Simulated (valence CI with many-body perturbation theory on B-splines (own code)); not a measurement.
**Energy levels of Og XXXVI**

Calculated by configuration interaction combined with many-body perturbation theory (CI+MBPT): five valence electrons over a frozen Dirac-Fock core [Xe] 4f14 5d10, a basis of 7 s, 7 p, 7 d, 7 f, 4 g, 2 h functions for each j, with the one-electron correlation potential Σ1 (screened to all orders), the two-electron term Σ2, the three-electron term Σ3, Breit, model QED; selected single and double excitations, second order for the rest, scaled by the run's own slope (own B-spline code, finite nucleus).

The last digits are not significant, and no measured levels were compared; by estimate large intervals hold to a few tenths of a per cent, small ones and those within an open d or f shell to about a per cent. Core correlation moves these levels by up to 20000 cm⁻¹, and in measured spectra 5 to 20 % of such shifts remained as error; rates that hang on mixing are uncertain with them. Among the levels kept, up to 370 cm⁻¹ of a level comes from second order outside the variational space, and about a tenth of that is noise between levels of different J, which matters for small intervals. The start configuration was taken from a lighter ion of the sequence.

Levels 1 to 45 of 52, with energies above the lowest level, (5f5/2^5) J=5/2. "Leading %" is the weight of the configuration and term that name the level; weights of strongly mixed levels are sums over their largest components and can fall short. In the jj column 3d3/2^4 stands for four electrons in 3d with j = 3/2. Lifetimes count E1, E2, E3, M1 and M2 decay at the calculated energies, and are blank where another channel may lead or the interval is too uncertain; long ones can be off by a factor of two.

```tsv
No.	Configuration	Term	J	E (cm⁻¹)	Leading %	Second component	Leading jj	Lifetime
1	5f5	4G°	5/2	0.0	35	21 % 5f5 2F°	5f5/2^5 (96 %)	
2	5f5	6H°	7/2	81185	40	38 % 5f5 4G°	5f5/2^4 5f7/2 (96 %)	48.2 μs
3	5f5	6H°	5/2	86694	31	15 % 5f5 4D°	5f5/2^4 5f7/2 (94 %)	56.5 μs
4	5f5	4F°	3/2	90381	37	31 % 5f5 6F°	5f5/2^4 5f7/2 (97 %)	93.4 μs
5	5f5	6F°	1/2	98744	36	36 % 5f5 4D°	5f5/2^4 5f7/2 (94 %)	28.7 ms
6	5f5	2L°	15/2	104920	29	22 % 5f5 2K°	5f5/2^4 5f7/2 (98 %)	
7	5f5	2H°	9/2	106120	22	21 % 5f5 6H°	5f5/2^4 5f7/2 (91 %)	2.70 ms
8	5f5	4I°	11/2	112190	20	19 % 5f5 2I°	5f5/2^4 5f7/2 (94 %)	266 ms
9	5f5	2K°	13/2	115740	22	21 % 5f5 4L°	5f5/2^4 5f7/2 (93 %)	84.8 ms
10	5f5	2G°	7/2	120500	18	17 % 5f5 6F°	5f5/2^4 5f7/2 (86 %)	613 μs
11	5f4.6s	6I	7/2	122390	44	38 % 5f4.6s 4H	5f5/2^4 6s (92 %)	171 μs
12	5f5	2G°	9/2	131400	17	17 % 5f5 2H°	5f5/2^4 5f7/2 (87 %)	2.66 ms
13	5f4.6s	4H	9/2	137540	22	19 % 5f4.6s 6I	5f5/2^4 6s (93 %)	3.07 ms
14	5f5	2D°	5/2	137640	18	17 % 5f5 4P°	5f5/2^4 5f7/2 (90 %)	367 μs
15	5f5	2H°	11/2	144150	24	22 % 5f5 4G°	5f5/2^4 5f7/2 (88 %)	5.47 ms
16	5f5	4P°	3/2	146710	26	20 % 5f5 2P°	5f5/2^4 5f7/2 (94 %)	1.97 ms
17	5f4.6s	4F	3/2	149600	43	16 % 5f4.6s 6G	5f5/2^4 6s (96 %)	3.78 μs
18	5f4.6s	4F	5/2	155420	23	16 % 5f4.6s 4D	5f5/2^4 6s (95 %)	5.95 μs
19	5f5	6H°	9/2	177910	37	18 % 5f5 4G°	5f5/2^3 5f7/2^2 (92 %)	25.1 μs
20	5f5	6F°	5/2	181600	34	24 % 5f5 2F°	5f5/2^3 5f7/2^2 (95 %)	22.8 μs
21	5f5	4F°	3/2	187580	47	32 % 5f5 6F°	5f5/2^3 5f7/2^2 (96 %)	34.9 μs
22	5f5	6F°	7/2	187650	20	20 % 5f5 2G°	5f5/2^3 5f7/2^2 (85 %)	31.6 μs
23	5f5	4M°	15/2	188390	35	32 % 5f5 4I°	5f5/2^3 5f7/2^2 (98 %)	54.7 μs
24	5f5	6H°	11/2	188580	41	24 % 5f5 4K°	5f5/2^3 5f7/2^2 (89 %)	49.9 μs
25	5f5	4D°	7/2	188960	26	20 % 5f5 2F°	5f5/2^4 5f7/2 (80 %)	377 μs
26	5f5	2P°	1/2	189690	50	43 % 5f5 6F°	5f5/2^3 5f7/2^2 (93 %)	34.3 μs
27	5f5	4L°	13/2	192550	31	30 % 5f5 6H°	5f5/2^3 5f7/2^2 (92 %)	59.7 μs
28	5f5	4M°	17/2	196570	52	20 % 5f5 4L°	5f5/2^3 5f7/2^2 (99 %)	72.1 μs
29	5f5	4F°	5/2	198970	17	16 % 5f5 4P°	5f5/2^3 5f7/2^2 (88 %)	35.1 μs
30	5f5	4G°	7/2	202070	37	15 % 5f5 4H°	5f5/2^3 5f7/2^2 (92 %)	60.2 μs
31	5f4.6s	4P	1/2	203220	46	25 % 5f4.6s 6D	5f5/2^4 6s (94 %)	312 μs
32	5f5	6F°	9/2	203580	30	22 % 5f5 4I°	5f5/2^3 5f7/2^2 (86 %)	52.7 μs
33	5f5	4P°	3/2	207680	36	23 % 5f5 6P°	5f5/2^3 5f7/2^2 (94 %)	74.6 μs
34	5f5	4L°	15/2	208900	48	22 % 5f5 4K°	5f5/2^3 5f7/2^2 (97 %)	105 μs
35	5f5	4H°	9/2	209140	34	23 % 5f5 4G°	5f5/2^3 5f7/2^2 (94 %)	78.2 μs
36	5f5	2N°	19/2	211870	37	28 % 5f5 4M°	5f5/2^3 5f7/2^2 (96 %)	19.5 ms
37	5f4.6s	6I	9/2	212170	55	11 % 5f4.6s 2H	5f5/2^3 5f7/2 6s (89 %)	15.6 μs
38	5f4.6s	6I	11/2	212390	55	20 % 5f4.6s 4H	5f5/2^3 5f7/2 6s (93 %)	32.0 μs
39	5f5	2H°	11/2	212610	24	24 % 5f5 4I°	5f5/2^3 5f7/2^2 (95 %)	129 μs
40	5f5	2N°	21/2	213080	46	34 % 5f5 2O°	5f5/2^3 5f7/2^2 (98 %)	68.8 s
41	5f5	4K°	13/2	213680	33	24 % 5f5 2K°	5f5/2^3 5f7/2^2 (96 %)	101 μs
42	5f5	2M°	17/2	214860	52	28 % 5f5 2L°	5f5/2^3 5f7/2^2 (98 %)	146 ms
43	5f5	2K°	13/2	216260	31	22 % 5f5 4K°	5f5/2^3 5f7/2^2 (97 %)	142 μs
44	5f5	6F°	11/2	217690	27	21 % 5f5 2I°	5f5/2^3 5f7/2^2 (82 %)	63.9 μs
45	5f5	4I°	9/2	218790	23	21 % 5f5 4F°	5f5/2^3 5f7/2^2 (95 %)	35.7 μs
```

Where two levels of one J and parity lie close, their mixing, g and order are uncertain.

The ionisation energy to 5f4 3H_4 of the next ion comes out as 1094.2 eV. All 52 levels together are meant to be complete up to 229130 cm⁻¹.

Cost: the run behind this needed 22 min (wall time) on one thread of Intel Xeon at 2.3 GHz. The host was shared with other jobs.
